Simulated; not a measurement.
# Redistribution: C2H5Br + CHCl2I → CH2BrI + C2H4Cl2

Species: C2H5Br (bromoethane) `CCBr`, singlet; CHCl2I (dichloroiodomethane) `ClC(Cl)I`, singlet; CH2BrI `BrCI`, singlet; C2H4Cl2 `CC(Cl)Cl`, singlet. The partners trade CH3 for I; both sit on C, so the bond types are kept.

Shapes, held fixed at every level: PBE0-D4/def2-TZVP. Programs: an electronic-structure code. The zero-point and thermal change to 298 K, harmonic and unscaled (PBE0-D4/def2-TZVP), is +0.1 kJ/mol.

```
                level                   kind  ΔH(298 K) (kJ/mol)  less CCSD(T)/def2-TZVPP core time (sum over the molecules)
          HF/def2-SVP           Hartree–Fock               -28.0                     -7.4                                  –
    PBE-D4/def2-TZVPP                    GGA               -15.0                     +5.6                               18 s
 r2SCAN-D4/def2-TZVPP               meta-GGA               -17.9                     +2.7                               37 s
  BHLYP-D4/def2-TZVPP          global hybrid               -20.1                     +0.5                               23 s
r2SCAN0-D4/def2-TZVPP          global hybrid               -19.9                     +0.7                               38 s
     CCSD(T)/def2-SVP  coupled cluster or CI               -22.1                     -1.5                               18 s
        CCSD/def2-SVP  coupled cluster or CI               -22.8                     -2.2                                  –
   CCSD(T)/def2-TZVPP  coupled cluster or CI               -20.6                      0.0                            4.6 min
```

The highest level, CCSD(T)/def2-TZVPP, gives ΔH(298 K) = -20.6 kJ/mol; the levels span -28.0 to -15.0. The column of differences is taken from that level and isn't an error. No measured value is set beside it here. For atoms past krypton def2 sets carry core potentials with scalar relativity. Relativity is left out for Br unless named. Correlated rows may include outer-core shells of Br, I, which these sets cover unevenly. Core time is wall time times threads, on shared x86 and Arm servers, and rough.

Wall-clock times with 5 to 8 atoms in the input: CCSD(T)/def2-SVP single point (4 runs), 2.2 to 2.6 s each; PBE-D4/def2-TZVPP single point (4 runs), 1.6 to 2.9 s each; BHLYP-D4/def2-TZVPP single point (4 runs), 2.4 to 3.4 s each; r2SCAN0-D4/def2-TZVPP single point (3 runs), 2.9 to 5.5 s each; r2SCAN-D4/def2-TZVPP single point (4 runs), 2.7 to 6 s each; CCSD(T)/def2-TZVPP single point (4 runs), 17 to 77 s each; PBE0-D4/def2-TZVP vibrational analysis (4 runs), 32 s to 2 min each. They ran on 2 threads of Arm Neoverse V2 (where recorded). The times give a sense of scale, and aren't a controlled comparison. Some hosts were shared with other jobs. The program was a development build.
